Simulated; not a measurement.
`C[O][Ga]([F])[F]` + HBr → `[F][Ga]([F])[Br]` + CH₃OH at 600 K and 1 bar (ligand exchange at a Ga–O bond).

Computed with an electronic-structure code on PBE0-D4/def2-TZVP structures; ΔE is electronic, products minus reactants. CCSD(T)/CBS is the MP2 limit (def2-TZVPP, def2-QZVPP) plus CCSD(T) − MP2 in def2-TZVPP, frozen cores. This one scheme is used for every species. For Br, Ga outer-core shells are correlated without core-valence functions, which leaves a few kJ/mol of doubt a bond. Scalar relativity is left out up to krypton. One conformer a species, not always the lowest.

```tsv
species	CCSD(T)/CBS energy (Eh)	H − E (kJ/mol)	S (J/(mol·K))
`C[O][Ga]([F])[F]`	-2238.65049	175.8	436.9
HBr	-2573.91920	33.5	219.1
`[F][Ga]([F])[Br]`	-4696.97905	52.7	376.9
CH₃OH	-115.61712	163.6	277.3
```

H − E and S are ideal-gas, rigid-rotor, harmonic terms from PBE0-D4/def2-TZVP, for one conformer and one mirror image of each species. 1 Eh = 2625.50 kJ/mol, R = 8.31446 J/(mol·K).

Task: By hand: ΔE, ΔH, ΔS and ΔG.

Result: ΔE = (-4696.97905) + (-115.61712) − (-2238.65049) − (-2573.91920) = -0.02648 Eh = -69.5 kJ/mol. Δ(H − E) = 52.7 + 163.6 − 175.8 − 33.5 = 7.0, so ΔH = -62.5 kJ/mol. ΔS = 376.9 + 277.3 − 436.9 − 219.1 = -1.8 J/(mol·K). ΔG = -62.5 − 600 × (-1.8)/1000 = -61.4 kJ/mol.

Task: By hand: the equilibrium constant, and the temperature at which ΔG would vanish if ΔH and ΔS stayed fixed.

Result: log₁₀ K = −ΔG/(RT ln 10) = 5.3. ΔG = 0 at ΔH/ΔS = 34722 K, far beyond where these terms or the molecules hold.

The number of gas molecules stays the same, so ΔS is small and ΔH decides. A doubt of 5 kJ/mol in ΔE shifts log₁₀ K by 0.4 here. Other conformers and mirror images would add mixing entropy, several J/(mol·K) or more a flexible species. Modes under 60 cm⁻¹, often nearly free rotors, make the harmonic entropy too high. These are equilibria of isolated gas molecules and say nothing of rates. Largest T1 diagnostic: 0.014 (customary marks: 0.02 for closed shells, 0.045 for open ones).

Wall-clock times of runs on species here (2 to 8 atoms): PBE0-D4/def2-TZVPP single point (4 runs), 0.5 to 7 s each on 2 to 4 threads; CCSD(T)/def2-TZVPP single point (4 runs), 0.89 s to 3.3 min each on 2 to 4 threads; PBE0-D4/def2-TZVP relaxation (4 runs), 2.5 s to 2 min each on 2 to 4 threads; PBE0-D4/def2-TZVP vibrational analysis (4 runs), 3.5 s to 5.2 min each on 2 to 4 threads; MP2/def2-QZVPP single point (2 runs), 13 to 46 s each on 2 to 4 threads; CCSD(T)/def2-QZVPP single point (2 runs), 6.5 to 87 s each on 2 threads. The processor was AMD EPYC 7R13 (where recorded). Some hosts were shared, and the program was a development build.
